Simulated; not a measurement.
Reactions of `[Cl][GeH]([Cl])[GeH3]`.

Isolated molecules relaxed with PBE0-D4/def2-TZVP; ΔE leaves out vibrations. CBS: MP2 limit from def2 TZ/QZ plus the TZ coupled-cluster correction, frozen cores. This one scheme is used for every species, atoms too. Functionals use def2-TZVPP. No spin–orbit coupling; open shells (•) take unrestricted orbitals. Spin–orbit coupling would lower the free atoms: a little for Cl; clearly for Ge. For Br, Ge outer-core shells are correlated without core-valence functions, so the limit isn't a true one: a few kJ/mol of doubt a bond, and 10 to 20 or more in all where bonds break to atoms. Scalar relativity is left out up to krypton. Each species was taken in one conformer, which may not be the lowest.

```json
{"reaction": "`[Cl][GeH]([Cl])[GeH3]` + H₂ → `[Cl][GeH2][Cl]` + GeH₄", "HF/CBS(def2) (kJ/mol)": "-15", "ωB97X-V (kJ/mol)": "11", "CCSD(T)/CBS(def2) (kJ/mol)": "18"}
{"reaction": "`[Cl][GeH]([Cl])[GeH3]` + `OCS` → `OC[S][GeH3]` + `[Cl][GeH2][Cl]`", "HF/CBS(def2) (kJ/mol)": "-19", "ωB97X-V (kJ/mol)": "-14", "CCSD(T)/CBS(def2) (kJ/mol)": "-13"}
{"reaction": "`[Cl][GeH]([Cl])[GeH3]` + H₂S → `[SH][GeH]([Cl])[Cl]` + GeH₄", "HF/CBS(def2) (kJ/mol)": "-19", "ωB97X-V (kJ/mol)": "-14", "CCSD(T)/CBS(def2) (kJ/mol)": "-11"}
{"reaction": "`[Cl][GeH]([Cl])[GeH3]` → `[Cl][GeH][Cl]`• + `[GeH3]`•", "HF/CBS(def2) (kJ/mol)": "210", "ωB97X-V (kJ/mol)": "305", "CCSD(T)/CBS(def2) (kJ/mol)": "313"}
{"reaction": "`[Cl][GeH]([Cl])[GeH3]` → 2 Cl• + 2 Ge• + 4 H•", "HF/CBS(def2) (kJ/mol)": "1553", "ωB97X-V (kJ/mol)": "2152", "CCSD(T)/CBS(def2) (kJ/mol)": "2141"}
{"reaction": "`[Cl][GeH]([Cl])[GeH3]` + NH₃ → `[NH2][GeH3]` + `[Cl][GeH2][Cl]`", "HF/CBS(def2) (kJ/mol)": "21", "ωB97X-V (kJ/mol)": "37", "CCSD(T)/CBS(def2) (kJ/mol)": "43"}
{"reaction": "`[Cl][GeH]([Cl])[GeH3]` → `[Cl][Ge][Cl]` + GeH₄", "HF/CBS(def2) (kJ/mol)": "65", "ωB97X-V (kJ/mol)": "88", "CCSD(T)/CBS(def2) (kJ/mol)": "79"}
{"reaction": "`[Cl][GeH]([Cl])[GeH3]` + H–F → `[F][GeH]([Cl])[GeH3]` + HCl", "HF/CBS(def2) (kJ/mol)": "4", "ωB97X-V (kJ/mol)": "9", "CCSD(T)/CBS(def2) (kJ/mol)": "18"}
{"reaction": "`[Cl][GeH]([Cl])[GeH3]` + `[CH3][Al]([OH])[F]` → `[CH3][Al]([F])[O][GeH3]` + `[Cl][GeH2][Cl]`", "HF/CBS(def2) (kJ/mol)": "-29", "ωB97X-V (kJ/mol)": "-3", "CCSD(T)/CBS(def2) (kJ/mol)": "3"}
{"reaction": "`[Cl][GeH]([Cl])[GeH3]` + `FC(F)(F)Br` → `F[C](F)(F)[GeH3]` + `[Cl][GeH]([Cl])[Br]`", "HF/CBS(def2) (kJ/mol)": "-94", "ωB97X-V (kJ/mol)": "-80", "CCSD(T)/CBS(def2) (kJ/mol)": "-80"}
```

Largest T1 diagnostic: 0.013, for `[Cl][GeH][Cl]`•.

Wall times of runs on species here (2 to 11 atoms): PBE0-D4/def2-TZVPP single point (21 runs), 0.05 to 6.5 s each on 2 to 4 threads; wB97X-V/def2-TZVPP single point (21 runs), 0.15 to 14 s each on 2 to 4 threads; PBE0-D4/def2-TZVP relaxation (21 runs), 0.15 s to 2.4 min each on 2 to 4 threads, plus one NVIDIA H100 GPU for one of the runs; CCSD(T)/def2-TZVPP single point (21 runs), 0.1 s to 6 min each on 2 to 4 threads, plus one NVIDIA H100 GPU for 2 of the runs; PBE0-D4/def2-TZVP vibrational analysis (19 runs), 0.15 s to 2.6 min each on 2 to 4 threads, plus one NVIDIA H100 GPU for one of the runs. They ran on various AMD EPYC, Arm Neoverse and Intel Xeon processors (where recorded). Some hosts and some GPUs were shared, so the times are rough. The program was a development build.
